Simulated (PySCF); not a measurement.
Species: C₆H₈GeO.
InChI=1S/C6H8GeO/c1-5(8)6-2-3-7-4-6/h2-4H,7H2,1H3

Torsions of this conformer, `[CH3:1][C:2](=[O:3])[C:4]1=[CH:5][GeH2:6][CH:7]=[CH:8]1`: C1–C2–C4–C5 178°.

The closed-shell ground state was solved at several levels (PySCF, density fitting, gas phase). Geometry: PBE0-D3(BJ)/def2-SVP, one conformer, isolated molecule. Relativistic effects, spin–orbit coupling among them, are left out although an element past zinc is present.

```
          level  basis functions  HOMO (eV)  LUMO (eV)  gap (eV)  dipole (D)
  PBE0/pcSseg-1              200      -7.09      -2.21      4.88        2.82
B3LYP/def2-SVPD              245      -6.88      -2.45      4.43        2.91
   KT3/pcSseg-1              200      -5.91      -3.03      2.88        2.64
```

(1) Estimate the row for B3LYP/pcJ-1 (pcSseg-1 on Ge), a basis of 310 functions; the other rows only guide the guess.

(2) Over all these levels, which gives the widest orbital gap and which the narrowest?

(3) How far do the dipole and the HOMO energy spread over the levels?

Answers

(1) HOMO -6.84 eV, LUMO -2.36 eV, gap 4.48 eV, dipole 2.82 D.

(2) PBE0/pcSseg-1 (global hybrid, 25 % exact exchange) has the widest, 4.88 eV, and KT3/pcSseg-1 (GGA) the narrowest, 2.88 eV. The two share the basis. From the narrowest to the widest the HOMO moves by -1.18 eV and the LUMO by +0.82 eV.

(3) The dipole runs from 2.64 to 2.91 D (mean 2.80 D) and the HOMO from -7.09 to -5.91 eV.

Run times: 4 timed runs behind this (inputs of 16 atoms) took 38 s to 4.3 min of wall time each, on one thread of Arm Neoverse V2. For example: KT3/pcSseg-1 NMR shielding, 38 s; PBE0/pcSseg-1 NMR shielding, 39 s; TDDFT B3LYP/def2-SVPD, 4.3 min. Each time covers all that its run computed. The hosts were shared with other jobs, which can slow a run.
